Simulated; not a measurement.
Consider the formal exchange of groups at a C–C bond: `C[CH](C)[Sn][OH]` + `[SH][GeH2][Cl]` → `[CH3][GeH]([SH])[Cl]` + `C[CH2][Sn][OH]`.

Isolated molecules relaxed with PBE0-D4/def2-TZVP; ΔE leaves out vibrations. CCSD(T)/CBS adds triple-zeta CCSD(T) − MP2 to the extrapolated MP2 energy (def2 sets, frozen cores). DFT in def2-TZVPP. def2 core potentials past Kr. For Ge, Sn outer-core shells are correlated without core-valence functions, which leaves a few kJ/mol of doubt a bond. Scalar relativity is left out up to krypton. Each species was taken in one conformer, which may not be the lowest.

`C[CH](C)[Sn][OH]`:

Z-matrix (Å, degrees):
```
C
C 1 1.522
H 1 1.096 2 111.8
H 1 1.098 2 111.4 3 119.2
H 1 1.095 2 112.6 3 -120.6
C 2 1.522 1 111.7 3 -62.4
Sn 2 2.223 1 110.5 3 61.3
H 2 1.096 1 108.9 3 177.3
H 6 1.095 2 112.6 1 -176.9
H 6 1.098 2 111.4 1 -56.7
H 6 1.096 2 111.9 1 62.5
O 7 1.985 2 95.5 1 -62.7
H 12 0.961 7 115.3 2 -0.1
```

`[SH][GeH2][Cl]`:

Z-matrix (Å, degrees):
```
Ge
Cl 1 2.156
S 1 2.205 2 110.8
H 1 1.530 2 107.6 3 -116.4
H 1 1.532 2 105.9 3 120.9
H 3 1.343 1 94.0 2 72.4
```

`[CH3][GeH]([SH])[Cl]`:

Z-matrix (Å, degrees):
```
C
Ge 1 1.938
H 1 1.091 2 109.7
H 1 1.090 2 109.6 3 -120.5
H 1 1.090 2 109.5 3 120.0
S 2 2.212 1 112.3 3 -60.1
Cl 2 2.165 1 106.5 3 179.5
H 2 1.534 1 115.4 3 61.2
H 6 1.344 2 93.9 1 -46.9
```

`C[CH2][Sn][OH]`:

Z-matrix (Å, degrees):
```
C
C 1 1.519
H 1 1.095 2 111.8
H 1 1.095 2 112.4 3 119.8
H 1 1.095 2 111.8 3 -120.4
Sn 2 2.211 1 116.9 3 60.1
H 2 1.098 1 111.0 3 -61.7
H 2 1.098 1 111.0 3 -178.1
O 6 1.983 2 96.8 1 0.2
H 9 0.962 6 114.6 2 -0.0
```

```json
{"level": "PBE0", "ΔE (kJ/mol)": "-50.5"}
{"level": "CCSD(T)/def2-TZVPP", "ΔE (kJ/mol)": "-49.9"}
```

(1) What does CCSD(T)/CBS give? (An estimate is asked.)

(2) What do rigid-rotor, harmonic-oscillator terms from PBE0-D4/def2-TZVP frequencies (298.15 K, 1 bar) make of the CCSD(T)/CBS value? (Best estimate.)

Largest T1 diagnostic among the species: 0.016.

Results:

(1) The calculation gave: -50.4 kJ/mol. The listed levels differ from it by -0.1, 0.5 kJ/mol.

(2) Computed: ΔZPE = +2.2 kJ/mol, ΔH = -47.2 kJ/mol, ΔS = 1 J/(mol·K), ΔG = -47.5 kJ/mol. Modes under 50 cm⁻¹ make the entropy rough.

At CCSD(T), def2-SVP lies +15.7 kJ/mol from the extrapolated value and def2-TZVPP +0.5 kJ/mol. Leaving LDA and LC-ωPBE aside and taking each functional with its dispersion term where it has one, the values, not all of them listed here, spread over 6.4 kJ/mol, from B2PLYP to revPBE-D4. LDA lies +5.6 kJ/mol from PBE without D4.

CCSD(T)/CBS has its own doubt, a few kJ/mol and more with outer-core shells, so smaller differences from it don't rank the levels.

Wall-clock times of runs on species here (6 to 13 atoms): revPBE-D4/def2-TZVPP single point (4 runs), 1.6 to 6 s each on 2 to 8 threads; PBE-D4/def2-TZVPP single point (4 runs), 1.9 to 7.5 s each on 2 to 8 threads; LC-wPBE/def2-TZVPP single point (3 runs), 2.6 to 9 s each on 2 to 8 threads; CCSD(T)/def2-SVP single point (4 runs), 2.3 to 21 s each on 2 to 8 threads; CCSD(T)/def2-TZVPP single point (4 runs), 2.6 s to 5.2 min each on 2 to 8 threads, plus one NVIDIA H100 GPU for 2 of the runs; PBE0-D4/def2-TZVP vibrational analysis (4 runs), 33 s to 3 min each on 2 to 8 threads, plus one NVIDIA H100 GPU for 2 of the runs. They ran on AMD EPYC 7R13 or Arm Neoverse V1 (where recorded). Some hosts and some GPUs were shared, and the program was a development build.
